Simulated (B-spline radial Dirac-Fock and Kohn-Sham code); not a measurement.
## Bh⁶¹⁺: scattering cross sections and density moments

System: the Bh⁶¹⁺ ion, configuration [Kr] 4d10 (predicted ground configuration).

The computed values come from a radial atomic solver: Dirac-Fock densities.

* Sum of ⟨r⟩: 6.998 bohr
* Sum of ⟨r²⟩: 1.615 bohr²
* Sum of ⟨1/r⟩: 932.22 per bohr
* Langevin diamagnetic susceptibility: -1.28 × 10⁻⁶ cm³/mol
* Lamb shielding (α²/3)Σ⟨1/r⟩: 16550 ppm

Coherent scattering is the Thomson cross section weighted by f₀², without anomalous dispersion; incoherent scattering is Klein-Nishina weighted by S. The Lamb formula is the non-relativistic shielding expression. Electron correlation is left out. A dash stands where the photon energy is too low for the impulse approximation behind that column.

```
hν (keV)  coherent (b)  incoherent (b)  incoherent per electron (b)
       5          1351               –                            –
  8.0478          1268               –                            –
 17.4793         921.7               –                            –
      30         566.3           7.550                        0.164
      50         313.7           11.26                        0.245
     100         115.3           14.64                        0.318
     200         37.59           15.12                        0.329
     500         7.461           12.33                        0.268
```

Incoherent scattering overtakes coherent scattering between 200 and 500 keV.
